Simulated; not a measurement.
Reaction (substitution at a C–C bond): `O=CC(O)[SiH2]O` + `CBO` → `CBOC=O` + `OC[SiH2]O`

Calculated with an electronic-structure code (gas phase, PBE0-D4/def2-TZVP geometries, no zero-point term in ΔE). CCSD(T)/CBS is the MP2 limit (def2-TZVPP, def2-QZVPP) plus CCSD(T) − MP2 in def2-TZVPP, frozen cores. Functionals use def2-TZVPP. Each species was taken in one conformer, which may not be the lowest.

```json
{"level": "B2PLYP", "ΔE (eV)": "0.18"}
{"level": "CCSD/def2-TZVPP", "ΔE (eV)": "0.19"}
{"level": "HF/CBS(def2)", "ΔE (eV)": "0.00"}
{"level": "CCSD/CBS(def2)", "ΔE (eV)": "0.21"}
```

Question: What does CCSD(T)/CBS give? (Estimate.)

Answer: Computed: +0.23 eV. The listed levels differ from it by -0.05, -0.04, -0.23, -0.02 eV.

Largest T1 diagnostic among the species: 0.015.

In def2-TZVPP, CCSD(T) changes the Hartree–Fock value by +0.21 eV (the triples alone add +0.02 eV) and MP2 changes it by +0.24 eV. The D4 term adds +0.04 eV with B3LYP and +0.02 eV with PBE0; it sums over pairs of atoms, weighted by their polarisabilities, and B3LYP, whose exchange is more repulsive, gets the larger term.

B3LYP here is the variant with VWN-RPA as its local correlation; programs differ in this.

CCSD(T)/CBS has its own doubt, a few kJ/mol and more with outer-core shells, so smaller differences from it don't rank the levels.

Wall times of runs on species here (8 to 12 atoms): PBE0-D4/def2-TZVPP single point (4 runs), 1.2 to 3.9 s each on 2 to 4 threads; PBE0-D4/def2-TZVP vibrational analysis (3 runs), 39 s to 2.7 min each on 2 threads. They ran on various AMD EPYC, Arm Neoverse and Intel Xeon processors (where recorded). Some hosts were shared, and the program was a development build.
